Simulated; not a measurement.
Consider the redistribution: `C[SiH2]B(F)F` + `[CH3][Al]([SiH3])[Cl]` → `FB(F)[SiH3]` + `C[SiH2][Al]([CH3])[Cl]`.

Computed with an electronic-structure code on PBE0-D4/def2-TZVP structures; ΔE is electronic, products minus reactants. CCSD(T)/CBS adds triple-zeta CCSD(T) − MP2 to the extrapolated MP2 energy (def2 sets, frozen cores). DFT in def2-TZVPP. B3LYP here is the variant with VWN-RPA as its local correlation; programs differ in this. One conformer a species, not always the lowest.

`C[SiH2]B(F)F`:

Z-matrix (Å, degrees):
```
C
Si 1 1.871
H 1 1.092 2 110.9
H 1 1.092 2 110.7 3 -120.2
H 1 1.092 2 110.7 3 120.2
B 2 2.036 1 112.0 3 179.9
H 2 1.490 1 111.0 3 -59.7
H 2 1.490 1 111.0 3 59.6
F 6 1.321 2 121.9 1 179.9
F 6 1.322 2 122.3 1 -0.1
```

`[CH3][Al]([SiH3])[Cl]`:

```xyz
10

C    -0.705    1.794   -0.281
Al   -0.670   -0.029    0.389
Si    1.134   -1.635   -0.020
Cl   -2.295   -0.699    1.556
H    -0.653    1.803   -1.375
H     0.166    2.353    0.077
H    -1.605    2.331    0.023
H     0.889   -2.956    0.621
H     2.430   -1.105    0.495
H     1.310   -1.858   -1.485
```

`FB(F)[SiH3]`:

Z-matrix (Å, degrees):
```
Si
B 1 2.035
H 1 1.484 2 111.0
H 1 1.488 2 108.5 3 -120.0
H 1 1.486 2 109.7 3 121.5
F 2 1.320 1 121.2 3 -168.2
F 2 1.319 1 122.6 3 12.6
```

`C[SiH2][Al]([CH3])[Cl]`:

Z-matrix (Å, degrees):
```
C
Si 1 1.884
H 1 1.092 2 110.8
H 1 1.092 2 111.0 3 -120.0
H 1 1.092 2 111.0 3 120.0
Al 2 2.452 1 113.7 3 179.9
H 2 1.494 1 109.3 3 57.9
H 2 1.494 1 109.4 3 -58.0
Cl 6 2.114 2 115.9 1 179.1
C 6 1.945 2 126.4 1 -0.8
H 10 1.095 6 110.5 2 61.0
H 10 1.095 6 110.7 2 -56.7
H 10 1.092 6 112.5 2 -178.0
```

```json
{"level": "PBE-D4", "ΔE (kcal/mol)": "1.3", "difference from CCSD(T)/CBS": "-0.1"}
{"level": "r2SCAN-D4", "ΔE (kcal/mol)": "1.6", "difference from CCSD(T)/CBS": "0.2"}
{"level": "PBE0-D4", "ΔE (kcal/mol)": "1.4", "difference from CCSD(T)/CBS": "0.0"}
{"level": "B3LYP-D4", "ΔE (kcal/mol)": "1.3", "difference from CCSD(T)/CBS": "-0.1"}
{"level": "ωB97X-V", "ΔE (kcal/mol)": "1.5", "difference from CCSD(T)/CBS": "0.1"}
{"level": "SCS-MP2/def2-TZVPP", "ΔE (kcal/mol)": "1.2", "difference from CCSD(T)/CBS": "-0.2"}
{"level": "HF/def2-QZVPP", "ΔE (kcal/mol)": "1.6", "difference from CCSD(T)/CBS": "0.2"}
{"level": "SCS-MP2/def2-QZVPP", "ΔE (kcal/mol)": "1.2", "difference from CCSD(T)/CBS": "-0.2"}
{"level": "HF/CBS(def2)", "ΔE (kcal/mol)": "1.6", "difference from CCSD(T)/CBS": "0.2"}
{"level": "CCSD/CBS(def2)", "ΔE (kcal/mol)": "1.5", "difference from CCSD(T)/CBS": "0.1"}
{"level": "CCSD(T)/CBS", "ΔE (kcal/mol)": "1.4", "difference from CCSD(T)/CBS": "0"}
```

Largest T1 diagnostic among the species: 0.014.

CCSD(T)/CBS has its own doubt, a few kJ/mol and more with outer-core shells, so smaller differences from it don't rank the levels.

Wall times of runs on species here (7 to 13 atoms): PBE-D4/def2-TZVPP single point (4 runs), 1.6 to 1.8 s each; B3LYP-D4/def2-TZVPP single point (4 runs), 2.7 to 3.7 s each; r2SCAN-D4/def2-TZVPP single point (4 runs), 2.5 to 3.7 s each; MP2/def2-QZVPP single point (4 runs), 11 to 16 s each; PBE0-D4/def2-TZVP relaxation (4 runs), 13 to 34 s each; PBE0-D4/def2-TZVP vibrational analysis (2 runs), 59 to 76 s each. They ran on 2 to 4 threads of various AMD EPYC and Arm Neoverse processors (where recorded). Some hosts were shared, so the times are rough. The program was a development build.
